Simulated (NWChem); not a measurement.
```json
[
 {"": "A", "SMILES": "[CH3][Zn][SH]", "formula": "CH4SZn", "geometry optimised at": "PBE0/def2-SVP"},
 {"": "B", "SMILES": "[NH2][GeH3]", "formula": "GeNH5", "geometry optimised at": "B3LYP/6-31G* (spherical d)"},
 {"": "C", "SMILES": "S[Te]C", "formula": "CH4STe", "geometry optimised at": "PBE0/def2-SVP"},
 {"": "D", "SMILES": "[NH2][GeH2][Cl]", "formula": "GeNH4Cl", "geometry optimised at": "B3LYP/6-31G* (spherical d)"}
]
```

Task: Rank by static isotropic polarisability, lowest first, as NWChem gives it at B3LYP/def2-SVPD; def2 core potentials past Kr. Flexible species stand in one conformer each, which need not be the lowest.

Result: B (43.2 bohr³), D (55.9 bohr³), A (62.5 bohr³), C (79.2 bohr³)
